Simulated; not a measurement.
The numbers below are computed, except where a source is named.
All-electron atom: Es in [Rn] 5f11 7s2. Code: a radial shooting solver on a logarithmic mesh with Libxc functionals. Model: scalar-relativistic Kohn-Sham, PBE, spin-polarised, spherical densities, finite nucleus; open shells are filled with parallel spins first (spin-orbit coupling, left out, can overturn this in heavy ions); Fermi nuclear charge, rms radius 5.85 fm (estimated from 0.836 A^(1/3) + 0.57 fm).

Normalised radial functions P(r) = r R(r), r in bohr:

r,6s down,6p down
0.0006014,0.0634,0.0013
0.001004,0.0861,0.0029
0.001661,0.1119,0.0063
0.002772,0.1363,0.0139
0.004588,0.1454,0.0295
0.007656,0.1142,0.0602
0.01267,0.0152,0.1095
0.02098,-0.1392,0.1621
0.03501,-0.2090,0.1462
0.05795,0.0237,-0.0361
0.09669,0.3001,-0.2328
0.1601,-0.1367,0.0459
0.2671,-0.2925,0.2960
0.4421,0.5705,-0.3569
0.7377,-0.2648,-0.1028
1.221,-1.0628,0.8513
2.038,-0.4111,0.6620
3.373,-0.0367,0.1577
5.628,-0.0004,0.0096
9.316,0.0000,0.0001
15.55,0.0000,0.0000

6s down: eigenvalue -57.071 eV, 5 radial nodes at r = 0.0134, 0.0561, 0.145, 0.316, 0.675 bohr, <r> = 1.28 bohr, 90 % of the charge inside 1.83 bohr. 6p down: eigenvalue -23.971 eV, 4 radial nodes at r = 0.0539, 0.153, 0.348, 0.774 bohr, <r> = 1.64 bohr, 90 % of the charge inside 2.40 bohr.

Time and hardware: the run behind this took 0.39 s (wall time) on one thread of Arm Neoverse V2. The host was shared, so the time is rough.
